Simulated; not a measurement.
Caution: the restricted solution is unstable towards spin-unrestricted or complex orbitals, so a lower solution exists and this singlet may not be the ground state.  By single points with B3LYP-D3(BJ)/def2-SVP this is an excited spin state. Its broken-symmetry solution at this geometry lies 0.29 eV above the relaxed state of multiplicity 3.

B3LYP has the VWN-RPA correlation part, as in Gaussian. 

## neutral vacancy in C34H36, multiplicity 1 (charge 0, multiplicity 1)

Method: B3LYP-D3(BJ)/def2-SVP // PBE-D3(BJ)/def2-SVP.

The HOMO comes out as -3.45 eV, the dipole moment is 0.019 e·Å and the LUMO comes out as -1.60 eV. The HOMO–LUMO gap is 1.84 eV and the fall of the energy when the singlet is solved spin-unrestricted is 0.463 eV. The <S²> of the broken-symmetry singlet comes out as 0.864. The total energy is -1316.4634 Ha.

```xyz
70

C     -0.8537    -1.0716     0.8524
C     -0.9908     1.1382    -0.9912
C      0.8531    -1.0713    -0.8534
C      0.9915     1.1367     0.9923
C     -1.7715    -1.8609    -0.0427
C     -1.7296     0.0144    -1.7306
C     -1.6508    -0.0065     1.6498
C     -1.7996     1.8814     0.0166
C     -0.0413    -1.8606    -1.7719
C      0.0402    -1.8623     1.7701
C      0.0174     1.8817    -1.7992
C     -0.0163     1.8800     1.8011
C      1.7705    -1.8620     0.0409
C      1.6508    -0.0058    -1.6498
C      1.7296     0.0117     1.7306
C      1.8007     1.8804    -0.0148
C     -2.6360    -0.8857    -0.8752
C     -2.6165     0.8783     0.8540
C     -0.9042    -2.7893    -0.9053
C     -0.8734    -0.8853    -2.6367
C     -0.8548     0.8770     2.6167
C     -0.8933     2.7731     0.8949
C      0.9026    -2.7907     0.9026
C      0.8729    -0.8884     2.6359
C      0.8554     0.8790    -2.6158
C      0.8949     2.7734    -0.8923
C      2.6355    -0.8881     0.8743
C      2.6170     0.8776    -0.8531
C     -3.5229    -0.0050     0.0005
C     -0.0011    -3.6589    -0.0018
C      0.0026    -0.0043    -3.5229
C     -0.0026    -0.0077     3.5229
C      0.0010     3.6508     0.0018
C      3.5229    -0.0070    -0.0005
H     -2.4561    -2.4895     0.5860
H     -2.4170     0.5801    -2.4183
H     -2.2961    -0.6606     2.2942
H     -2.5206     2.5682    -0.5089
H      0.5879    -2.4889    -2.4563
H     -0.5894    -2.4909     2.4539
H     -0.5079     2.5686    -2.5204
H      0.5094     2.5658     2.5229
H      2.4547    -2.4903    -0.5884
H      2.2957    -0.6597    -2.2948
H      2.4173     0.5764     2.4189
H      2.5221     2.5662     0.5114
H     -3.2649    -1.4867    -1.5680
H     -3.2289     1.4515     1.5839
H     -1.5420    -3.4389    -1.5436
H     -1.5657    -1.4863    -3.2662
H     -1.5847     1.4503     3.2291
H     -1.5336     3.4190     1.5353
H      1.5400    -3.4413     1.5403
H      1.5649    -1.4904     3.2647
H      1.5855     1.4525    -3.2276
H      1.5355     3.4196    -1.5320
H      3.2641    -1.4901     1.5665
H      3.2297     1.4512    -1.5825
H     -4.1929     0.6138    -0.6354
H     -4.1717    -0.6265     0.6552
H      0.6294    -4.3217    -0.6323
H     -0.6319    -4.3220     0.6281
H      0.6578    -0.6256    -4.1714
H     -0.6330     0.6145    -4.1932
H      0.6334     0.6100     4.1938
H     -0.6582    -0.6292     4.1708
H      0.6316     4.3127     0.6328
H     -0.6291     4.3137    -0.6287
H      4.1933     0.6107     0.6360
H      4.1713    -0.6283    -0.6558
```
